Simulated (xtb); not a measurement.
H$_{5}$B$_{3}$N$_{3}$, charge -1, singlet, from a rough starting geometry (a state made from the parent by changing its charge); xtb 6.7.1 with GFN2-xTB.

Here is a job for xtb.
```
$ xtb mol.xyz --gfn 2 --chrg -1 --opt vtight --json

# file mol.xyz
11

B     -1.09277661     1.05626543     0.25400102
N     -1.64785045    -0.18845581     0.02721292
B     -0.83793656    -1.22883707    -0.26828678
N      0.54262639    -1.14441962    -0.28980518
B      1.22435623     0.12561001    -0.05067230
N      0.36715496     1.25233984     0.27811215
H     -1.70112497     2.05215846     0.52668224
H     -1.28903884    -2.35482523    -0.48590038
H      1.17226080    -1.96702007    -0.49114552
H      2.44118209     0.23537824    -0.07534206
H      0.86727843     2.10460377     0.46401521
```

Output, abridged:

```
   ID    Z sym.   atoms
    1    5 B      1, 3, 5
    2    7 N      2, 4, 6
    3    1 H      7-11

           -------------------------------------------------
          |                Calculation Setup                |
           -------------------------------------------------

           -------------------------------------------------
          |                 G F N 2 - x T B                 |
           -------------------------------------------------

          ...................................................
          :                      SETUP                      :
          :.................................................:
          :  # basis functions                  29          :
          :  # atomic orbitals                  29          :
          :  # shells                           17          :
          :  # electrons                        30          :
          :  max. iterations                   250          :
          :  Hamiltonian                  GFN2-xTB          :
          :  restarted?                      false          :
          :  GBSA solvation                  false          :
          :  PC potential                    false          :
          :  electronic temp.          300.0000000     K    :
          :  accuracy                    1.0000000          :
          :  -> integral cutoff          0.2500000E+02      :
          :  -> integral neglect         0.1000000E-07      :
          :  -> SCF convergence          0.1000000E-05 Eh   :
          :  -> wf. convergence          0.1000000E-03 e    :
          :  Broyden damping             0.4000000          :
          :  net charge                         -1          :
          :  unpaired electrons                  0          :
          ...................................................

 iter      E             dE          RMSdq      gap      omega  full diag
   1    -15.0656948 -0.150657E+02  0.108E+01    6.44       0.0  T
   2    -15.4236792 -0.357984E+00  0.736E+00    2.08       1.0  T
   3    -15.4634258 -0.397466E-01  0.425E+00    4.17       1.0  T
   4    -15.4894148 -0.259891E-01  0.140E+00    2.63       1.0  T
   5    -15.5054939 -0.160791E-01  0.839E-01    3.47       1.0  T
   6    -15.5095599 -0.406598E-02  0.367E-01    3.29       1.0  T
   7    -15.5105276 -0.967634E-03  0.125E-01    3.15       1.0  T
   8    -15.5106791 -0.151518E-03  0.390E-02    3.17       1.0  T
   9    -15.5106909 -0.117771E-04  0.186E-02    3.19       1.6  T
  10    -15.5106930 -0.211303E-05  0.113E-02    3.19       2.7  T
  11    -15.5106943 -0.137266E-05  0.192E-03    3.18      15.7  T
  12    -15.5106944 -0.358599E-07  0.575E-04    3.18      52.4  T
  13    -15.5106944 -0.184573E-08  0.157E-04    3.18     192.2  T

   *** convergence criteria satisfied after 13 iterations ***

         :::::::::::::::::::::::::::::::::::::::::::::::::::::
         ::                     SUMMARY                     ::
         :::::::::::::::::::::::::::::::::::::::::::::::::::::
         :: total energy             -15.340001862315 Eh    ::
         :: gradient norm              0.121847148137 Eh/a0 ::
         :: HOMO-LUMO gap              3.182075385030 eV    ::
         ::.................................................::
         :: SCC energy               -15.510689830359 Eh    ::
         :: -> isotropic ES            0.237831915935 Eh    ::
         :: -> anisotropic ES          0.023595395030 Eh    ::
         :: -> anisotropic XC          0.005208909578 Eh    ::
         :: -> dispersion             -0.008556034740 Eh    ::
         :: repulsion energy           0.170687968044 Eh    ::
         :: add. restraining           0.000000000000 Eh    ::
         :: total charge              -1.000000000000 e     ::
         :::::::::::::::::::::::::::::::::::::::::::::::::::::

      -----------------------------------------------------------
     |                   =====================                   |
[...]
 * total energy  :   -15.3400019 Eh     change       -0.2737615E-09 Eh
 * total energy  :   -15.3488590 Eh     change       -0.8857141E-02 Eh
 * total energy  :   -15.3506615 Eh     change       -0.1802528E-02 Eh
 * total energy  :   -15.3509527 Eh     change       -0.2911377E-03 Eh
 * total energy  :   -15.3510369 Eh     change       -0.8419858E-04 Eh
 * total energy  :   -15.3510477 Eh     change       -0.1083663E-04 Eh
 * total energy  :   -15.3510510 Eh     change       -0.3256049E-05 Eh
 * total energy  :   -15.3510520 Eh     change       -0.1071328E-05 Eh
 * total energy  :   -15.3510520 Eh     change       -0.7780793E-08 Eh
   *** GEOMETRY OPTIMIZATION CONVERGED AFTER 9 ITERATIONS ***
         :: total energy             -15.351052040082 Eh    ::
[...]
        15        2.0000           -0.0919806              -2.5029 (HOMO)
        16                          0.0445061               1.2111 (LUMO)
        17                          0.0447935               1.2189
        18                          0.1539924               4.1903
        19                          0.2584143               7.0318
        20                          0.3147038               8.5635
        21                          0.4052319              11.0269
        22                          0.4420479              12.0287
        23                          0.4464071              12.1474
        24                          0.5882587              16.0073
        25                          0.5894143              16.0388
        26                          0.6618662              18.0103
       ...                                ...                  ...
        29                          0.8220634              22.3695
      -------------------------------------------------------------
                  HL-Gap            0.1364867 Eh            3.7140 eV
             Fermi-level           -0.0237373 Eh           -0.6459 eV

     #   Z          covCN         q      C6AA      α(0)
     1   5 B        2.652     0.294    17.290     7.006
     2   7 N        1.682    -0.565    36.318     8.903
     3   5 B        2.652     0.294    17.290     7.006
     4   7 N        2.540    -0.369    29.550     8.073
     5   5 B        2.624     0.284    17.565     7.086
     6   7 N        2.540    -0.369    29.550     8.073
     7   1 H        0.920    -0.248    15.297     6.117
     8   1 H        0.920    -0.248    15.296     6.117
     9   1 H        0.860     0.081     1.981     2.205
    10   1 H        0.923    -0.235    13.905     5.832
    11   1 H        0.860     0.081     1.981     2.205

 Mol. C6AA /au·bohr⁶  :       1906.638269
 Mol. C8AA /au·bohr⁸  :      43147.467160
 Mol. α(0) /au        :         68.621305

Wiberg/Mayer (AO) data.
largest (>0.10) Wiberg bond orders for each atom

 ---------------------------------------------------------------------------
     #   Z sym  total        # sym  WBO       # sym  WBO       # sym  WBO
 ---------------------------------------------------------------------------
     1   5 B    3.484 --     2 N    1.433     6 N    1.025     7 H    0.901
     2   7 N    3.020 --     1 B    1.433     3 B    1.433
     3   5 B    3.484 --     2 N    1.433     4 N    1.025     8 H    0.901
     4   7 N    3.379 --     5 B    1.269     3 B    1.025     9 H    0.971
     5   5 B    3.523 --     4 N    1.269     6 N    1.269    10 H    0.914
     6   7 N    3.379 --     5 B    1.269     1 B    1.025    11 H    0.971
     7   1 H    0.938 --     1 B    0.901
     8   1 H    0.938 --     3 B    0.901
     9   1 H    0.993 --     4 N    0.971
    10   1 H    0.945 --     5 B    0.914
    11   1 H    0.993 --     6 N    0.971
 ---------------------------------------------------------------------------

Topologies differ in total number of bonds
Writing topology from bond orders to xtbtopo.mol

molecular dipole:
                 x           y           z       tot (Debye)
 q only:        1.287       0.132      -0.007
   full:        2.049       0.203      -0.023       5.234
molecular quadrupole (traceless):
                xx          xy          yy          xz          yz          zz
 q only:       -7.308      -0.627      -1.463       0.525      -2.447       8.772
  q+dip:      -10.208      -1.290       2.798       0.406      -1.062       7.410
   full:      -11.290      -1.297       1.603       0.554      -1.900       9.687

optimized geometry written to: xtbopt.xyz

           -------------------------------------------------
          | TOTAL ENERGY              -15.351052040082 Eh   |
          | GRADIENT NORM               0.000078558765 Eh/α |
          | HOMO-LUMO GAP               3.713992936914 eV   |
           -------------------------------------------------
```
